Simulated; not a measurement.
The cluster MgC₄⁺, 5 atoms. Hardware: 4 threads of Arm Neoverse V1 on a shared host.

Correlated methods freeze 5 core orbitals; core or outer-core shells of Mg are correlated, in sets that lack core-valence functions.

(1) How many basis functions does each of these runs have, and roughly what does it cost? RPA@PBE/def2-TZVP, charge 1 doublet, energy, from earlier orbitals; RPA@PBE/def2-TZVP, charge 1 quartet, energy, from earlier orbitals; PBE-D4/def2-TZVP, charge 0 triplet at the geometry of the charge 1 doublet, energy, from earlier orbitals; BHLYP-D4/def2-TZVP, charge 1 doublet, energy, from earlier orbitals; r2SCAN0-D4/def2-TZVP, charge 1 doublet, energy and forces, from earlier orbitals; PBE0-D4/def2-SVP, charge 1 quartet, energy with a search over starts; B3LYP-D4/6-31G, charge 1 doublet, energy; MP2/def2-TZVP, charge 1 quartet, energy, from earlier orbitals; r2SCAN-D4/def2-TZVP, charge 0 triplet at the geometry of the charge 1 doublet, energy, from earlier orbitals; r2SCAN-D4/def2-TZVP, charge 1 doublet, energy, from earlier orbitals; r2SCAN-D4/def2-TZVP, charge 1 quartet, energy, from earlier orbitals; HF/STO-3G, charge 1 doublet, energy.

Answers

(1) Other jobs shared the machine, so times can vary by a factor of up to 3. A dash marks memory too small to be measured apart from the calling script's.

```csv
run,functions,fitting or Cholesky vectors,wall time,peak host memory (GiB)
"HF/STO-3G, charge 1 doublet, energy",29,354,0.4 s,–
"B3LYP-D4/6-31G, charge 1 doublet, energy",49,639,1.1 s,–
"MP2/def2-TZVP, charge 1 quartet, energy, from earlier orbitals",156,1070,1.5 s,–
"r2SCAN-D4/def2-TZVP, charge 1 doublet, energy, from earlier orbitals",156,1008,4.4 s,–
"r2SCAN0-D4/def2-TZVP, charge 1 doublet, energy and forces, from earlier orbitals",156,1008,5.5 s,–
"BHLYP-D4/def2-TZVP, charge 1 doublet, energy, from earlier orbitals",156,1207,6 s,–
"PBE-D4/def2-TZVP, charge 0 triplet at the geometry of the charge 1 doublet, energy, from earlier orbitals",156,1008,8.5 s,–
"RPA@PBE/def2-TZVP, charge 1 quartet, energy, from earlier orbitals",156,1070,14 s,–
"RPA@PBE/def2-TZVP, charge 1 doublet, energy, from earlier orbitals",156,1070,18 s,–
"r2SCAN-D4/def2-TZVP, charge 1 quartet, energy, from earlier orbitals",156,1008,24 s,–
"r2SCAN-D4/def2-TZVP, charge 0 triplet at the geometry of the charge 1 doublet, energy, from earlier orbitals",156,1008,38 s,–
"PBE0-D4/def2-SVP, charge 1 quartet, energy with a search over starts",74,730,52 s,–
```
